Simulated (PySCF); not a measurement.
Compound: 2-ethylthiophene, C₆H₈S.
Cartesian coordinates in Å at the GFN2-xTB level; atoms count from 1:
```
atom  x, y, z in Å
C1    -2.238    0.391    0.076
C2    -1.256   -0.596   -0.558
C3     0.156   -0.208   -0.284
C4     1.045   -0.785    0.566
C5     2.297   -0.126    0.600
C6     2.341    0.948   -0.225
S7     0.855    1.177   -1.063
H8    -3.263    0.086   -0.123
H9    -2.086    1.387   -0.333
H10   -2.090    0.433    1.153
H11   -1.428   -0.626   -1.637
H12   -1.429   -1.597   -0.156
H13    0.818   -1.658    1.152
H14    3.122   -0.443    1.213
H15    3.152    1.626   -0.401
```

NICS = −σ at a ghost point: NICS(0) at the centroid of the ring atoms, NICS(1) 1 Å to either side along the normal of their mean plane, zz for the tensor component along that normal. Level: GIAO PBE0/pcSseg-1 (PySCF, non-relativistic, gas phase) on the GFN2-xTB geometry, one conformer.

Ring bond lengths (Å), with Mayer bond orders in brackets: C3–C4 1.359 (1.58), C4–C5 1.415 (1.26), C5–C6 1.355 (1.60), C6–S7 1.721 (1.15), S7–C3 1.736 (1.16).

Task: What do the NICS probes read (ppm)?

Result: 
```tsv
ring	type	NICS(0)	NICS(1), two faces	NICS(1)zz, two faces	rms pucker (Å)	centre to ring atoms, mean (Å)
C3–C4–C5–C6–S7	5-membered ring with S; formal bonds all aromatic	-12.1	-10.8 / -10.8	-25.0 / -25.6	0.00	1.29
```

Task: What can be read from them?

Result: 
- C3–C4–C5–C6–S7: mean NICS(1)zz -25.3 ppm, shielded. For a flat ring without four-coordinate atoms the NICS criterion counts such a value as aromatic.

Task: What does the geometric index give? HOMA takes Krygowski's 1993 parameters.

Result: 
- C3–C4–C5–C6–S7: HOMA 0.76; the largest term is that of S7–C3, α(R − Ropt)² = 0.32. The geometric and the magnetic index point the same way.

Task: What field does 1 T along the ring normal induce along that normal at the second NICS(1) probe listed for ring C3–C4–C5–C6–S7, 1 Å off the ring?

Result: NICSzz × B0 = -25.6 ppm × 1 T = -26 μT, against the applied field.

Task: What are the shieldings of the ring atoms and their hydrogens in the same run (means over atoms taken as equivalent)?

Result: 
```
atoms                        environment  σ isotropic (ppm)
   C3        substituted aromatic carbon               27.6
   C4                 aromatic CH carbon               59.1
   C5                 aromatic CH carbon               56.3
   C6  aromatic CH next to a ring sulfur               54.5
   S7              thiophene-type sulfur              281.2
  H13                  aromatic hydrogen              24.80
  H14                  aromatic hydrogen              24.73
  H15                  aromatic hydrogen              24.67
```

The PBE0/pcSseg-1 NMR shielding run behind this (15 atoms in its input) needed 29 s of wall time on one thread (processor not recorded).
